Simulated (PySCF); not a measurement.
**A survey of ¹⁷O NMR shifts**

Calculated, not measured (PySCF 2.14.0 with density-fitted response routines): NMR shieldings at PBE0/pcSseg-1/GIAO, GFN2-xTB geometry. One conformer, gas phase, non-relativistic, rapidly exchanging positions averaged.

Shieldings were converted by a linear fit to measured shifts: ¹⁷O: δ = 266.70 − 0.911σ (rms 10.7 ppm, 155 shifts, 12.2 ppm with the 3 outliers that the fit left out vs liquid water, solution or neat liquid). A few per cent of atoms miss by over 2 rms, more outside the fitted compound classes.

**Question.** Give the ¹⁷O shifts of `CC#C[Si@H](C)O`, `F[SiH2]C[C@@H]([SiH3])OC(F)F`, `FC(F)(F)O[C@@H]([SiH3])C[SiH3]`.

**Answer.** 
| compound | environment | δ (ppm) |
| --- | --- | --- |
| CC#C[Si@H](C)O | oxygen bonded to Si, H | -9.3 |
| F[SiH2]C[C@@H]([SiH3])OC(F)F | ether oxygen | 67.5 |
| FC(F)(F)O[C@@H]([SiH3])C[SiH3] | ether oxygen | 69.1 |

**Question.** Match the shifts 600.1, 387.8, 73.8, -10.3, -59.7 ppm to `FC(F)(F)[SiH2]OCC[SiH3]`, `FC(F)O[C@@H]([SiH3])[C@H](F)[SiH3]`, `O=C[C@@]1([SiH3])C[C@H]1N[SiH3]`, `C[Si@@H](CO[SiH3])C(F)(F)F`, `CNC(=O)[SiH2]/C=C/[SiH3]`.

**Answer.** 600.1: O=C[C@@]1([SiH3])C[C@H]1N[SiH3] (aldehyde oxygen); 387.8: CNC(=O)[SiH2]/C=C/[SiH3] (amide-type carbonyl oxygen); 73.8: FC(F)O[C@@H]([SiH3])[C@H](F)[SiH3] (ether oxygen); -10.3: FC(F)(F)[SiH2]OCC[SiH3] (oxygen bonded to C, Si); -59.7: C[Si@@H](CO[SiH3])C(F)(F)F (oxygen bonded to C, Si).

In solution the two oxygens of a carboxylic acid give one averaged line by proton exchange, and hydrogen bonding shields acid and N–H amide carbonyl oxygens by tens of ppm; neither is in these numbers.

Time and hardware: 8 timed runs behind this (PBE0/pcSseg-1 NMR shielding; inputs of 14 to 19 atoms) took 22 to 89 s of wall time each (median 36 s), on one thread of Arm Neoverse N1 or Arm Neoverse V2. The hosts were shared, so the times are rough.
